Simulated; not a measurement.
The first iterations of a band of CH4Cl2Sn (8 atoms, charge 0, multiplicity 1).

These are results of RKS revPBE/def2-SVP, not measurements.

* movable images: 7
* climbing image: yes
* spring: 5.0 eV/Å²
* optimiser: quadratic models (default)
* start path: through a guess of the saddle point
* force threshold: 0.05 eV/Å
* iteration limit: 60
* end points: relaxed

Initial state:

```xyz
8
Properties=species:S:1:pos:R:3
Sn 0.322 -0.063 -0.011
Cl 0.616 -0.185 2.353
H 1.895 0.152 -0.698
Cl -0.901 1.935 -0.462
C -0.900 -1.745 -0.625
H -1.439 -2.120 0.265
H -1.619 -1.394 -1.390
H -0.251 -2.539 -1.041
```

Final state:

```xyz
8
Properties=species:S:1:pos:R:3
Sn 0.676 -0.315 -1.290
Cl 1.501 -0.214 1.552
H 0.626 0.767 1.212
Cl -0.521 1.668 -0.227
C -0.931 -1.777 -0.768
H -1.490 -1.459 0.134
H -1.643 -1.845 -1.620
H -0.496 -2.785 -0.602
```

| iteration | highest image above the first end (eV) | largest band force component (eV/Å) |
| --- | --- | --- |
| 1 | 2.853 | 6.085 |
| 2 | 1.797 | 2.226 |
| 3 | 1.825 | 1.413 |
| 4 | 1.533 | 1.309 |
| 5 | 1.487 | 1.495 |

Q: Does the band converge within its limit, and where does its top end?

A: The run converged. It ended after 16 iterations with the highest image 1.520 eV above the first end. A vibrational analysis at the climbing image gives one clearly imaginary mode, 815i cm⁻¹: a first-order saddle point. The orbitals stay closed-shell, which can raise the energy where a bond breaks towards radicals; this wasn't checked here.

Time of the run: 2.9 min on 2 threads of Arm Neoverse V2, with other jobs on the host, peak memory 0.14 GiB.
